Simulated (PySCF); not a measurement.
Ga(H)3(SH2) (GaH5S), SMILES S.[GaH3] (of its parts, which are bonded in the computed structure), neutral, multiplicity 1. Coordinates come from a B3LYP-D3(BJ)/def2-TZVP optimisation.

TDA-B3LYP/def2-SVPD in PySCF 2.14.0 puts the lowest singlet excitations at 5.89, 5.96, 6.26, 6.34, 6.47, 6.51 eV.

### Question
What are the lowest excitation roots from ADC(2)/aug-cc-pVDZ (PySCF)? (The exact figures need the calculation; the answer reports its results.)

### Answer
6.74, 6.82, 7.04, 7.06, 7.52, 7.62 eV. S1 differs by 0.85 eV (second minus first; roots are paired by order, and the bases may differ).
